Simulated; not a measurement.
Gas-phase electronic energies from the program, PBE0-D4/def2-TZVP geometries. CBS: MP2 limit from def2 TZ/QZ plus the TZ coupled-cluster correction, frozen cores. This one scheme is used for every species. Functionals use def2-TZVPP. One conformer a species, not always the lowest.

Consider the ligand exchange at the Si–C bond: `O[SiH2][SiH2]CF` + `C=N` → `C=N[SiH2][SiH2]O` + `CF`.

```
  level  ΔE (kJ/mol)
PBE0-D4        -56.2
ωB97M-V        -56.5
```

What does CCSD(T)/CBS give? (Estimate.)

The calculation gave: -58.1 kJ/mol. The listed levels differ from it by 1.9, 1.6 kJ/mol.

Largest T1 diagnostic among the species: 0.013.

The D4 term adds −3.9 kJ/mol with B3LYP and −2.1 kJ/mol with PBE0; it sums over pairs of atoms, weighted by their polarisabilities, and B3LYP, whose exchange is more repulsive, gets the larger term.

B3LYP here is the variant with VWN-RPA as its local correlation; programs differ in this.

CCSD(T)/CBS has its own doubt, a few kJ/mol and more with outer-core shells, so smaller differences from it don't rank the levels.

Wall times of runs on species here (5 to 12 atoms): PBE0-D4/def2-TZVPP single point (4 runs), 0.55 to 3.8 s each; CCSD(T)/def2-TZVPP single point (4 runs), 1.5 s to 4.4 min each. They ran on 2 to 4 threads of Arm Neoverse V1 (where recorded). Some hosts were shared with other jobs. The program was a development build.
